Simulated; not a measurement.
Values are calculated unless marked as measured or tabulated.
Es IV, 96 electrons, occupied as [Hg] 5f10 6p5 7p1 (not the ground configuration). Code: a radial shooting solver on a logarithmic mesh with Libxc functionals. Model: scalar-relativistic Kohn-Sham, PBE, spin-polarised, spherical densities, point nucleus; open shells are filled with parallel spins first (spin-orbit coupling, left out, can overturn this in heavy ions).

Unscreened Slater integrals over Kohn-Sham orbitals (hartree). They are taken over the spin-up orbitals.

F0(7p,7p): 0.25060
F2(7p,7p): 0.14007
F0(7p,5f): 0.32068
F2(7p,5f): 0.062686
G2(7p,5f): 0.016712
G4(7p,5f): 0.015218
F0(7p,6p): 0.30914
F2(7p,6p): 0.088082
G0(7p,6p): 0.015935
G2(7p,6p): 0.022727
F0(7p,6s): 0.31641
G1(7p,6s): 0.029658
F0(5f,5f): 0.84946
F2(5f,5f): 0.42410
F4(5f,5f): 0.27758
F6(5f,5f): 0.20404
F0(5f,6p): 0.66382
F2(5f,6p): 0.29090
G2(5f,6p): 0.18270
G4(5f,6p): 0.13678
F0(5f,6s): 0.76566
G3(5f,6s): 0.23582
F0(6p,6p): 0.58408
F2(6p,6p): 0.32115
F0(6p,6s): 0.63776
G1(6p,6s): 0.39265
F0(6s,6s): 0.71848

Derived for the open shells (J is the average intra-shell exchange parameter used in DFT+U). 5f: F4/F2 = 0.655, F6/F2 = 0.481, J = (286 F2 + 195 F4 + 250 F6)/6435 = 0.03519 hartree. 6p: J = F2/5 = 0.06423 hartree. 7p: J = F2/5 = 0.02801 hartree.

Run time: the run behind this took 0.38 s of wall time on one thread (processor not recorded).
